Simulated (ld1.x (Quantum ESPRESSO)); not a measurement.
thorium: RRKJ pseudisation with LDA (PZ), scalar-relativistic reference atom.

Input for ld1.x (Quantum ESPRESSO) 7.5:

```
&input
   title='Th', zed=90., rel=1, dft='PZ', iswitch=3,
   config='[Rn] 5f0 6d2 7s0 7p0',
   nld=4, rlderiv=3.70, eminld=-6.0, emaxld=5.0, deld=0.02
 /
 &inputp
   pseudotype=2, tm=.false., lloc=2,
   nlcc=.false.,
   file_pseudopw='Th.UPF', file_wfcaegen='ae.wfc', file_wfcncgen='nc.wfc', file_beta='beta', file_chi='chi'
 /
4
6S  1  0   2.00   0.00  2.20  2.20  0.0
6P  2  1   6.00   0.00  2.30  2.30  0.0
5F  4  3   0.00   0.00  1.65  1.65  0.0
6D  3  2   2.00   0.00  3.40  3.40  0.0
 &test
   configts(1)='5f0 6s2 6p6 6d2 7s0 7p0'
 /
```

Command:

```bash
ld1.x < Th.in > Th.out
```

The program printed (shortened: banner, matrices, multipoles, cross overlaps and the repeated all-electron block are left out):

```
[... start of the log left out ...]
     s(7S/7S) =  1.000000  <r> =   3.5341  <r2> =   13.8725  r(max) =   3.2388
     s(7P/7P) =  1.000000  <r> =   4.4280  <r2> =   21.8069  r(max) =   4.0560

     ------------------------ End of All-electron run ------------------------

     --------------------- Generating NC pseudopotential ---------------------

      Generating local pot.: lloc=2, matching radius rcloc =   3.4000

      Wfc   6S  rcut= 2.226  Estimated cut-off energy=       27.10 Ry
      This function has    0 nodes for 0 < r <    2.226

      Wfc   6P  rcut= 2.282  Estimated cut-off energy=       34.68 Ry
      This function has    0 nodes for 0 < r <    2.282

      Wfc   5F  rcut= 1.649  Estimated cut-off energy=      108.51 Ry
      This function has    0 nodes for 0 < r <    1.649

     ------------------- End of pseudopotential generation -------------------

     Computing logarithmic derivative in   3.69308

       Warning: n=1, l=0 expected 0 nodes, found 1
       Setting wfc to zero for this iteration
       (This warning will only be printed once per wavefunction)

       Warning: n=2, l=1 expected 0 nodes, found 1
       Setting wfc to zero for this iteration
       (This warning will only be printed once per wavefunction)

 %%%%%%%%%%%%%%%%%%%%%%%%%%%%%%%%%%%%%%%%%%%%%%%%%%%%%%%%%%%%%%%%%%%%%%%%%%%%%%
     Error in routine run_pseudo (1):
     Errors in PS-KS equation
 %%%%%%%%%%%%%%%%%%%%%%%%%%%%%%%%%%%%%%%%%%%%%%%%%%%%%%%%%%%%%%%%%%%%%%%%%%%%%%

     stopping ...
```

The run stopped because the pseudo-atom solver did not find the valence states with the expected number of nodes, which is the usual sign of a ghost state.

The run took about 0.8 s on one core of a shared server CPU.
